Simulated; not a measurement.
Species: Sm2+. Configuration: [Xe] 4f6 (the NIST ground configuration). Calculated with a radial shooting solver on a logarithmic mesh with Libxc functionals: scalar-relativistic Kohn-Sham, exchange-only LDA, spin-polarised, spherical densities, point nucleus; open shells are filled with parallel spins first (spin-orbit coupling, left out, can overturn this in heavy ions).

Unscreened Slater integrals over Kohn-Sham orbitals (hartree). They are taken over the spin-up orbitals. Empty in this configuration: 6s.

| integral | value |
|---|---|
| F0(4f,4f) | 0.96340 |
| F2(4f,4f) | 0.44257 |
| F4(4f,4f) | 0.27476 |
| F6(4f,4f) | 0.19686 |
| F0(4f,5p) | 0.64723 |
| F2(4f,5p) | 0.23418 |
| G2(4f,5p) | 0.13556 |
| G4(4f,5p) | 0.10175 |
| F0(4f,5s) | 0.72733 |
| G3(4f,5s) | 0.15254 |
| F0(4f,4d) | 1.1169 |
| F2(4f,4d) | 0.52080 |
| F4(4f,4d) | 0.32936 |
| G1(4f,4d) | 0.61221 |
| G3(4f,4d) | 0.38108 |
| G5(4f,4d) | 0.26850 |
| F0(4f,6s) | 0.32635 |
| G3(4f,6s) | 0.015877 |
| F0(5p,5p) | 0.54940 |
| F2(5p,5p) | 0.29504 |
| F0(5p,5s) | 0.58937 |
| G1(5p,5s) | 0.39239 |
| F0(5p,4d) | 0.69023 |
| F2(5p,4d) | 0.19101 |
| G1(5p,4d) | 0.053285 |
| G3(5p,4d) | 0.051754 |
| F0(5p,6s) | 0.31021 |
| G1(5p,6s) | 0.027552 |
| F0(5s,5s) | 0.64205 |
| F0(5s,4d) | 0.78777 |
| G2(5s,4d) | 0.084118 |
| F0(5s,6s) | 0.31605 |
| G0(5s,6s) | 0.015142 |
| F0(4d,4d) | 1.3411 |
| F2(4d,4d) | 0.68080 |
| F4(4d,4d) | 0.45496 |
| F0(4d,6s) | 0.33390 |
| G2(4d,6s) | 0.0096263 |
| F0(6s,6s) | 0.25256 |

Derived for the open shells (J is the average intra-shell exchange parameter used in DFT+U). 4f: F4/F2 = 0.621, F6/F2 = 0.445, J = (286 F2 + 195 F4 + 250 F6)/6435 = 0.03564 hartree.

The calculation behind this took 0.38 s of wall time on one thread (processor not recorded).
